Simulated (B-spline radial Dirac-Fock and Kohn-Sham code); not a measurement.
Form factor and incoherent scattering function of Po⁵³⁺

System: Po⁵³⁺, configuration [Ar] 3d10 4s2 4p1.

Model: Dirac-Fock orbitals of the configuration average with a finite nucleus. Program: a radial finite-basis atomic code. f₀ is the Fourier transform of the spherical electron density, S the Waller-Hartree incoherent function, and s = sin θ/λ. The electron scattering factor follows from the Mott-Bethe formula f_e = 0.023934 Å⁻¹·(Z − f₀)/s².

```csv
s (Å⁻¹),f₀,S,f_e (Å)
0,31.000,0.000,–
0.03,30.994,0.007,1409.610
0.04,30.989,0.012,792.977
0.05,30.983,0.019,507.564
0.06,30.975,0.027,352.525
0.07,30.967,0.037,259.041
0.09,30.945,0.061,156.768
0.12,30.902,0.108,88.253
0.14,30.867,0.147,64.882
0.18,30.781,0.242,39.313
0.23,30.643,0.391,24.141
0.28,30.474,0.573,16.340
0.35,30.186,0.878,10.514
0.44,29.732,1.346,6.709
0.55,29.062,2.010,4.347
0.69,28.053,2.954,2.813
0.86,26.648,4.173,1.856
1.08,24.650,5.754,1.218
1.35,22.112,7.600,0.813
1.69,19.049,9.753,0.544
2.11,15.715,12.184,0.367
2.64,12.301,14.858,0.246
3.3,9.175,17.611,0.164
```

f₀ starts at the number of electrons, 31, and has fallen to half at s ≈ 2.14 Å⁻¹. The sum of ⟨r²⟩ over the electrons is 0.9254 bohr². For an ion f_e diverges as s goes to zero, because of the net charge.

Values without a named source are computed, but for edge energies of neutral atoms, which are taken from tables.
